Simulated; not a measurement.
Reactions of FH3OSi, SMILES `O[SiH2]F`.

Isolated molecules relaxed with PBE0-D4/def2-TZVP; ΔE leaves out vibrations. CCSD(T)/CBS adds triple-zeta CCSD(T) − MP2 to the extrapolated MP2 energy (def2 sets, frozen cores). This one scheme is used for every species. Functionals use def2-TZVPP. No spin–orbit coupling; open shells (•) take unrestricted orbitals. Elements past krypton have def2 core potentials. For Ge, Sn outer-core shells are correlated without core-valence functions, which leaves a few kJ/mol of doubt a bond. Scalar relativity is left out up to krypton. Each species was taken in one conformer, which may not be the lowest.

```json
{"reaction": "`O[SiH2]F` + `[CH3][AlH][SnH2][OH]` → `[CH3][AlH][SiH2]F` + `[OH][SnH2][OH]`", "CCSD(T)/CBS(def2) (eV)": "?"}
{"reaction": "`O[SiH2]F` → `[OH]`• + `F[SiH2]`•", "CCSD(T)/CBS(def2) (eV)": "6.00"}
{"reaction": "`O[SiH2]F` + `[BH2][GeH2][OH]` → `[BH2][GeH2][O][SiH2]F` + H₂O", "CCSD(T)/CBS(def2) (eV)": "-0.20"}
{"reaction": "`O[SiH2]F` + NH₃ → `N[SiH2]F` + H₂O", "CCSD(T)/CBS(def2) (eV)": "0.40"}
{"reaction": "`O[SiH2]F` + `[OH][AlH2]` → `O[SiH2][O][AlH2]` + H–F", "CCSD(T)/CBS(def2) (eV)": "0.20"}
{"reaction": "`O[SiH2]F` + `Cl[SiH2]S[SiH2]Cl` → `O[SiH2]S[SiH2]Cl` + `F[SiH2]Cl`", "CCSD(T)/CBS(def2) (eV)": "?"}
{"reaction": "`O[SiH2]F` + `F[C](F)F`• → `O[SiH]F`• + `FC(F)F`", "CCSD(T)/CBS(def2) (eV)": "?"}
{"reaction": "`O[SiH2]F` + H₂ → `F[SiH3]` + H₂O", "CCSD(T)/CBS(def2) (eV)": "0.95"}
{"reaction": "`O[SiH2]F` + `[SiH3][SiH2]Cl` → `O[SiH2][SiH]([SiH3])Cl` + H–F", "CCSD(T)/CBS(def2) (eV)": "1.60"}
{"reaction": "`O[SiH2]F` + `C[SiH2]OB[SiH3]` → `C[SiH2]O[SiH2]F` + `OB[SiH3]`", "CCSD(T)/CBS(def2) (eV)": "-0.24"}
```

Q: Fill in the missing values. (Best estimate.)

A: the program gave: `O[SiH2]F` + `[CH3][AlH][SnH2][OH]` → `[CH3][AlH][SiH2]F` + `[OH][SnH2][OH]`: +1.42 eV; `O[SiH2]F` + `Cl[SiH2]S[SiH2]Cl` → `O[SiH2]S[SiH2]Cl` + `F[SiH2]Cl`: +0.06 eV; `O[SiH2]F` + `F[C](F)F`• → `O[SiH]F`• + `FC(F)F`: -0.56 eV.

Largest T1 diagnostic: 0.014, for `OB[SiH3]`.

Wall-clock times of runs on species here (2 to 14 atoms): PBE0-D4/def2-TZVPP single point (27 runs), 0.05 to 8 s each on 2 to 4 threads; PBE0-D4/def2-TZVP relaxation (27 runs), 0.15 s to 4 min each on 2 to 4 threads, plus one NVIDIA H100 GPU for 2 of the runs; CCSD(T)/def2-TZVPP single point (27 runs), 0.1 s to 10 min each on 2 to 4 threads, plus one NVIDIA H100 GPU for 2 of the runs; PBE0-D4/def2-TZVP vibrational analysis (22 runs), 0.15 s to 4.7 min each on 2 to 4 threads. They ran on various AMD EPYC and Arm Neoverse processors (where recorded). Some hosts and some GPUs were shared with other jobs. The program was a development build.
